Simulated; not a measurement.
`CCO[SiH2]P` + CH₃OH → `CO[SiH2]P` + ethanol  (ligand exchange at the Si–O bond)

Gas-phase electronic energies from the program, PBE0-D4/def2-TZVP geometries. CCSD(T)/CBS is the MP2 limit (def2-TZVPP, def2-QZVPP) plus CCSD(T) − MP2 in def2-TZVPP, frozen cores. This one scheme is used for every species. DFT in def2-TZVPP. One conformer a species, not always the lowest.

`CCO[SiH2]P`:

Cartesian coordinates in Å:
```
C 1.256 -1.731 -0.884
C 0.338 -0.554 -1.097
O 0.002 0.008 0.160
Si -0.972 1.324 0.307
P -1.257 1.871 2.460
H 0.767 -2.490 -0.270
H 2.171 -1.417 -0.378
H 1.526 -2.181 -1.843
H 0.829 0.203 -1.724
H -0.574 -0.871 -1.619
H -2.308 1.050 -0.295
H -0.377 2.491 -0.406
H 0.130 1.769 2.747
H -1.530 0.530 2.842
```

CH₃OH:

Z-matrix (Å, degrees):
```
C
O 1 1.409
H 1 1.097 2 112.4
H 1 1.090 2 107.0 3 -118.5
H 1 1.097 2 112.4 3 123.0
H 2 0.959 1 108.5 3 -61.6
```

`CO[SiH2]P`:

Cartesian coordinates in Å:
```
C -0.274 1.646 -0.878
O 0.445 1.121 0.214
Si 0.789 -0.477 0.373
P -1.109 -1.690 0.513
H -1.278 1.212 -0.947
H -0.370 2.724 -0.735
H 0.249 1.465 -1.824
H 1.653 -0.577 1.573
H 1.513 -0.987 -0.828
H -1.237 -1.531 1.918
H -0.380 -2.906 0.620
```

`CCO`:

Z-matrix (Å, degrees):
```
C
C 1 1.513
H 1 1.092 2 110.6
H 1 1.093 2 110.8 3 120.4
H 1 1.095 2 111.1 3 -120.1
O 2 1.413 1 112.9 3 56.8
H 2 1.099 1 110.2 3 -178.8
H 2 1.093 1 110.3 3 -60.9
H 6 0.961 2 108.2 1 58.8
```

(1) Is it downhill or uphill in electronic energy at CCSD(T)/CBS, and by how much? (Estimate.)

(2) What do these levels give: r2SCAN-D4, PBE0-D4, PBE, MP2/def2-QZVPP, HF/CBS(def2), CCSD/CBS(def2)? (Best estimate.)

Largest T1 diagnostic among the species: 0.012.

Results:

(1) The calculation gave: Nearly level: ΔE = +1.2 kJ/mol.

(2) The calculation gave: r2SCAN-D4 0.2, PBE0-D4 0.3, PBE -0.6, MP2/def2-QZVPP 1.4, HF/CBS(def2) 2.0, CCSD/CBS(def2) 1.4 kJ/mol.

Wall-clock times of runs on species here (6 to 14 atoms): PBE0-D4/def2-TZVPP single point (4 runs), 1.2 to 2.9 s each on 2 to 4 threads; PBE0-D4/def2-TZVP relaxation (4 runs), 6 to 28 s each on 2 to 4 threads; PBE0-D4/def2-TZVP vibrational analysis (2 runs), 29 to 63 s each on 2 threads; CCSD(T)/def2-QZVPP single point, 87 s on 2 threads. They ran on Intel Xeon Platinum 8259CL or Intel Xeon Platinum 8488C (where recorded). Some hosts were shared, so the times are rough. The program was a development build.
